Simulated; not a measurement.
Total energies of [FeCp(C5H4CCH)]+ (C12H10Fe⁺) from the program at r2SCAN-D4/def2-TZVP, gas phase (1 Eh = 27.2114 eV = 2625.5 kJ/mol). The reference geometry is relaxed at PBE-D4/def2-SVP.

```
           state                    geometry  energy (Eh)
charge 1 doublet                   reference  -1726.64659
charge 2 triplet                   reference  -1726.20735
charge 1 quartet  relaxed at PBE-D4/def2-SVP  -1726.60948
 charge 1 sextet  relaxed at PBE-D4/def2-SVP  -1726.58600
```

Single mean-field runs in def2-TZVP are fitted with def2-universal-jkfit.

**Question.** Work out the vertical ionisation energy to the triplet.

**Answer.** E(charge 2 triplet) − E(charge 1 doublet) = -1726.20735 − (-1726.64659) = 0.43924 Eh = 11.95 eV. For comparison, −ε of the highest occupied level of the spin that leaves is 9.83 eV at this level, 2.12 eV less.

**Question.** Which of the charge 1 states is lowest, and how far above it are the others?

**Answer.** The doublet. quartet: -1726.60948 − (-1726.64659) = 0.03711 Eh = 97.4 kJ/mol; sextet: -1726.58600 − (-1726.64659) = 0.06059 Eh = 159.1 kJ/mol.

At r2SCAN-D4/def2-TZVP the charge 1 quartet is spin-contaminated (final ⟨S²⟩ up to 3.88, 3.75 for a pure state).

Timing: 4 timed runs behind this (r2SCAN-D4/def2-TZVP single point; inputs of 23 atoms) took 6.5 to 7.5 s of wall time each, on one NVIDIA H100 GPU, with 2 threads of AMD EPYC 7R13. The hosts and some GPUs were shared, so the times are rough. The program was a development build.
